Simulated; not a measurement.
Coupled-cluster diagnostics for the cluster PtO₂.

Geometry of the singlet (PBE-D4/def2-TZVP):

```xyz
3

Pt    0.1768   -0.3799   -1.1462
O    -0.1412   -0.4759    0.7857
O    -0.0357    0.8558    0.3605
```

In the def2 sets Pt takes a core potential; there is no spin–orbit coupling. Correlated methods freeze 2 core orbitals; core or outer-core shells of Pt are correlated, in sets that lack core-valence functions. The structure holds 1 bond(s) between oxygen atoms. Another isomer (singlet) lies 2.19 eV lower at PBE0-D4/def2-TZVP; other spin states weren't run for this one.

Problem. Estimate the CCSD(T) correlation energy, the shares of MP2 and (T), T1 and the reference's ⟨S²⟩ for: charge 0, singlet, own geometry in def2-TZVPP; and the rough time on 4 threads of Arm Neoverse V1 on a shared host.

Solution. 
| state | basis | correlation (eV) | MP2 share (%) | (T) share (%) | T1 | ⟨S²⟩ (pure) | wall time | remarks |
| --- | --- | --- | --- | --- | --- | --- | --- | --- |
| charge 0, singlet, own geometry | def2-TZVPP | -29.792 | 100.4 | 4.9 | 0.029 | 0.00 (0.00) | 4.6 s | restricted SCF unstable |
Customary marks for T1 are 0.02 (closed shells), 0.045 (open shells) and about 0.05 (3d metals). T1 exceeds 0.02 in 1 of 1 rows and 0.045 in 0; the higher it lies, the less the single-reference result can be trusted.
